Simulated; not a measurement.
Cost and result up the ladder for GaEt3 (C6H15Ga) (22 atoms). Total charge 0; singlet. Geometry: PBE-D4/def2-SVP.

Cartesian coordinates in Å:
```
C -0.0548 -0.5506 1.5276
C 0.0998 0.6268 2.5032
C 1.2855 1.2416 -1.0889
C 2.6910 1.0377 -0.5049
C -1.5312 -0.7139 -1.6278
C -2.5547 -1.6672 -1.0013
Ga -0.1085 -0.0230 -0.4045
H 0.8064 -1.2494 1.6387
H -0.9580 -1.1498 1.7713
H 0.1790 0.2936 3.5611
H 1.0069 1.2302 2.2878
H -0.7636 1.3240 2.4545
H 0.9162 2.2656 -0.8461
H 1.3052 1.1964 -2.1994
H 3.4177 1.7963 -0.8696
H 2.6931 1.0970 0.6041
H 3.1105 0.0434 -0.7686
H -1.0120 -1.1937 -2.4889
H -2.0337 0.1764 -2.0714
H -3.3215 -2.0106 -1.7296
H -2.0724 -2.5784 -0.5885
H -3.1009 -1.1925 -0.1589
```

The program on 4 threads of Arm Neoverse V2 on a shared host. Times are rough, and most runs start from the orbitals of an earlier one. PBE0-D4/def2-TZVP serves as the yardstick here, not as an exact answer. Differences are given only for rows in sets of like size (and for xTB, whose basis is part of the method), since another set adds its own error. Binding counts from free atoms at the same level (C triplet, Ga doublet, H doublet; other spins of the atoms weren't run), without zero-point energy or a counterpoise term.

LC-ωPBE has ω = 0.4 bohr⁻¹. B3LYP takes the VWN-RPA correlation. Correlated methods freeze 15 core orbitals; core or outer-core shells of Ga are correlated, in sets that lack core-valence functions. Another isomer (singlet) lies 0.38 eV lower at PBE0-D4/def2-TZVP; other spin states weren't run for this one.

Correlated methods converge slowly with the basis.

| level | functions | wall time |
| --- | --- | --- |
| PBE-D4/def2-SVP | 191 | 2.5 s |
| PBE0-D4/def2-SVP | 191 | 4.1 s |
| PBE-D4/def2-TZVP (with forces) | 324 | 5.5 s |
| LC-ωPBE/def2-TZVP | 324 | 6.5 s |
| B3LYP-D4/def2-TZVP | 324 | 8.5 s |
| PBE0-D4/def2-TZVP | 324 | 9 s |
| r2SCAN-D4/def2-TZVP | 324 | 9 s |
| MP2/def2-TZVP | 324 | 9.5 s |

Q: Estimate what each level gives for the binding energy per atom (eV).

A: 
```
                         level  binding energy per atom (eV)  difference from PBE0-D4/def2-TZVP (eV)
               PBE-D4/def2-SVP                          3.98                                       –
              PBE0-D4/def2-SVP                          3.95                                       –
PBE-D4/def2-TZVP (with forces)                          3.95                                    0.04
             LC-ωPBE/def2-TZVP                          3.89                                   -0.02
            B3LYP-D4/def2-TZVP                          3.89                                   -0.02
             PBE0-D4/def2-TZVP                          3.91                                    0.00
           r2SCAN-D4/def2-TZVP                          3.90                                   -0.01
                 MP2/def2-TZVP                          3.80                                   -0.11
```
